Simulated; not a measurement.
CsF, charge +2, triplet, at the geometry of the source list (a state made from the parent by changing its charge; the spin is typed, not shown lowest) (core potentials on Cs); PBE0/def2-SVP run with an electronic-structure code.

The program was given this input:
Input:
```yaml
crystal:
  periodic: [false, false, false]
  atoms:
    - {symbol: Cs, position_ang: [-0.62190000, -0.51290000, -0.84010000]}
    - {symbol: F, position_ang: [0.62190000, 0.51290000, 0.84010000]}
basis:
  gaussian:
    orbitals: def2-SVP
hamiltonian:
  xc: pbe0
total_charge: 2
magnetization: {spin_polarized: true, initial_magnetization: 2}
```

The log (banner, timings and long lists left out):

```
Functional definition: PBE0
355 factors; integrals over basis functions are off by at most 5.4e-4 eV
mean field evaluation 1: about -3168.4828 eV, gradient 1.1e2 eV
mean field evaluation 2: about -2841.7786 eV, gradient 1.9e2 eV
mean field evaluation 4: about -3213.7670 eV, gradient 6.0e1 eV
mean field evaluation 8: about -3230.0899 eV, gradient 2.7e0 eV
mean field evaluation 16: about -3230.1316 eV, gradient 5.5e-4 eV
mean field evaluation 32: about -3230.0639 eV, gradient 2.5e0 eV
mean field -3231.65085316 eV, -118.7609783621 hartree, gradient 4.8e-5 eV, S^2 2.004329; 4 other end points of the search recorded, 0 dependent functions left out
reference -3231.65088409 eV, -118.7609794987 hartree; 9, 7 occupied and 29, 31 virtual orbitals, 355 factors
Total energy: -3231.65088409 eV, -118.7609794987 hartree
```
